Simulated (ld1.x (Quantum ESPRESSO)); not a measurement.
# LDA (PZ) PAW dataset for beryllium, scalar-relativistic all-electron reference.

Input for ld1.x (Quantum ESPRESSO) 7.5:

```
&input
   title='Be', zed=4., rel=1, dft='PZ', iswitch=3,
   config='[He] 2s1 2p1',
   nld=2, rlderiv=4.75, eminld=-10.0, emaxld=5.0, deld=0.04
 /
 &inputp
   pseudotype=3, lpaw=.true., tm=.true., lloc=-1, rcloc=4.25,
   nlcc=.false.,
   which_augfun='GAUSS', rmatch_augfun=0.70,
   file_pseudopw='Be.UPF', file_wfcaegen='ae.wfc', file_wfcncgen='nc.wfc', file_beta='beta', file_chi='chi', file_wfcusgen='us.wfc'
 /
4
1S  1  0   2.00   0.00  0.75  0.95  0.0
2S  2  0   1.00   0.00  0.75  0.95  0.0
2P  2  1   1.00   0.00  3.75  4.40  0.0
2P  2  1   0.00   0.65  3.75  4.40  0.0
 &test
   configts(1)='1s2 2s1 2p1'
 /
```

Command:

```bash
ld1.x < Be.in > Be.out
```

Resulting log (shortened: banner, matrices, multipoles, cross overlaps and the repeated all-electron block are left out):

```
Program LD1 v.7.5
     --------------------------- All-electron run ----------------------------

     Be
     scalar relativistic calculation

     atomic number is  4.00
     dft =PZ   lsd =0 sic =0 latt =0  beta=0.20 tr2=1.0E-14
     Exchange-correlation= PZ
                           (   1   1   0   0   0   0   0)
     mesh =1041 r(mesh) = 100.85720 a.u. xmin = -7.00 dx = 0.01250
     1 Ry =  13.60569312 eV, c = 137.03599908

     n l     nl                  e(Ry)          e(Ha)          e(eV)
     1 0     1S 1( 2.00)        -7.8082        -3.9041      -106.2361
     2 0     2S 1( 1.00)        -0.4514        -0.2257        -6.1414
     2 1     2P 1( 1.00)        -0.1914        -0.0957        -2.6042

     final scf error:  9.4E-15 reached in  22 iterations

     Etot =     -28.639324 Ry,     -14.319662 Ha,    -389.657850 eV

     Ekin =      28.379872 Ry,      14.189936 Ha,     386.127828 eV
     Encl =     -66.008926 Ry,     -33.004463 Ha,    -898.097194 eV
     Eh   =      13.940478 Ry,       6.970239 Ha,     189.669871 eV
     Exc  =      -4.950748 Ry,      -2.475374 Ha,     -67.358355 eV

     normalization and overlap integrals

     s(1S/1S) =  1.000000  <r> =   0.4244  <r2> =    0.2457  r(max) =   0.2695
     s(2S/2S) =  1.000000  <r> =   2.5843  <r2> =    8.0298  r(max) =   2.0162
     s(2P/2P) =  1.000000  <r> =   3.0899  <r2> =   12.1382  r(max) =   2.2282

     ------------------------ End of All-electron run ------------------------

     --------------------- Generating PAW atomic setup --------------------

      Generating local potential from pseudized AE potential:
      Matching radius rcloc =   4.2500

      Local pseudo, rcloc= 4.215 Estimated cut-off energy=     3.57 Ry

      Computing core charge for PAW:
      Integrated core pseudo-charge :   0.00
      Wfc-us  1S rcutus= 0.941  Estimated cut-off energy=    59.03 Ry
      Wfc-us  2S rcutus= 0.941  Estimated cut-off energy=   128.98 Ry
      Wfc-us  2P rcutus= 4.431  Estimated cut-off energy=     4.09 Ry
      Wfc-us  2P rcutus= 4.431  Estimated cut-off energy=     3.84 Ry

     Required augmentation: GAUSS   radius:    0.700000
     Message from routine us2paw:
     GAUSS augmentation functions are ususally harder than BESSEL; use BESSEL instead unless you have discontinuity in local potential

     Estimated PAW energy =  -28.639324 Ryd

     ------------------- End of pseudopotential generation -------------------

     Computing logarithmic derivative in   4.74682

       Warning: n=1, l=0 expected 0 nodes, found 1
       Setting wfc to zero for this iteration
       (This warning will only be printed once per wavefunction)

     Computing logarithmic derivative in   4.74682
     Computing the partial wave expansion
     R is outside the sphere for l=    0 j= 0.00
     R is outside the sphere for l=    0 j= 0.00
     R is outside the sphere for l=    1 j= 0.00
     R is outside the sphere for l=    1 j= 0.00

     ---------------------- Testing the pseudopotential ----------------------

     Be
     scalar relativistic calculation

     atomic number is  4.00   valence charge is  4.00
     dft = SLA  PZ   NOGX NOGC   lsd =0 sic =0 latt =0  beta=0.20 tr2=1.0E-14
     mesh =1041 r(mesh) = 100.85720 xmin = -7.00 dx = 0.01250

     n l     nl             e AE (Ry)        e PS (Ry)    De AE-PS (Ry)
     1 0     1S   1( 2.00)       -7.80821       -7.80818       -0.00003
     2 0     2S   1( 1.00)       -0.45138       -0.45138       -0.00000
     2 1     2P   1( 1.00)       -0.19141       -0.19141        0.00000

     eps = 1.5E-15  iter =  4

     Etot =     -28.639324 Ry,     -14.319662 Ha,    -389.657850 eV
     Etotps =   -28.639324 Ry,     -14.319662 Ha,    -389.657851 eV

     Ekin =      28.380161 Ry,      14.190081 Ha,     386.131767 eV
     Encl =     -66.009252 Ry,     -33.004626 Ha,    -898.101627 eV
     Ehrt =      13.940540 Ry,       6.970270 Ha,     189.670705 eV
     Ecxc =      -4.950773 Ry,      -2.475386 Ha,     -67.358695 eV

     ---------------------- End of pseudopotential test ----------------------
```

Generation and configuration tests took about 0.54 s on one core of a shared server CPU.
